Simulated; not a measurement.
The numbers below are computed, except where a source is named.
Neutral tennessine inside a hard spherical wall (all orbitals vanish at R), configuration held at [Rn] 5f14 6d10 7s2 7p5 and not refilled when levels cross. Level of theory: scalar-relativistic Kohn-Sham, r2SCAN, spin-unpolarised, spherical densities, finite nucleus; meta-GGA in the generalised Kohn-Sham scheme; Fermi nuclear charge, rms radius 6.13 fm (estimated from 0.836 A^(1/3) + 0.57 fm) (a radial shooting solver on a logarithmic mesh with Libxc functionals). Eigenvalues in eV, with the zero of energy where the potential of the charges vanishes at infinity; a dash marks a level that is unbound or too diffuse for the functional's potential to be trusted. A positive occupied level is held by the wall or, in an anion where self-interaction has pushed it up, behind a barrier. The pressure on the wall is -dE/dV.

R (bohr)  E (hartree)  kinetic (hartree)    e(6p)    e(6d)    e(7s)   e(7p)  e(7d, empty)  e(6f, empty)  pressure (GPa)
free      -52895.7124          73115.553  -105.28  -32.058  -25.331  -6.386             -             -               0
20        -52895.7124          73115.553  -105.28  -32.058  -25.331  -6.386             -             -        < 0.0001
15        -52895.7124          73115.553  -105.28  -32.058  -25.331  -6.386         1.457         2.723        < 0.0001
7         -52895.7002          73115.655  -104.81  -31.601  -24.916  -6.006         4.569         8.922           0.792
5         -52895.5272          73116.667  -102.00  -28.913  -22.580  -3.382        11.198        14.394            24.0
4         -52894.9350          73119.636  -97.140  -24.411  -18.612   2.292        22.663        21.543             172
2.5       -52885.0013          73163.524  -66.096    4.993   16.213  57.353        108.96        65.275            8360
2         -52862.7579          73250.225  -30.565   45.176   77.529  147.68        227.01        122.88           46600
1.5       -52770.7212          73570.202   68.065   171.60   294.79  432.09        560.73        292.07          383000

Timing: 9 timed runs behind this took 0.2 to 0.23 s of wall time each (median 0.22 s), on one thread (processor not recorded).
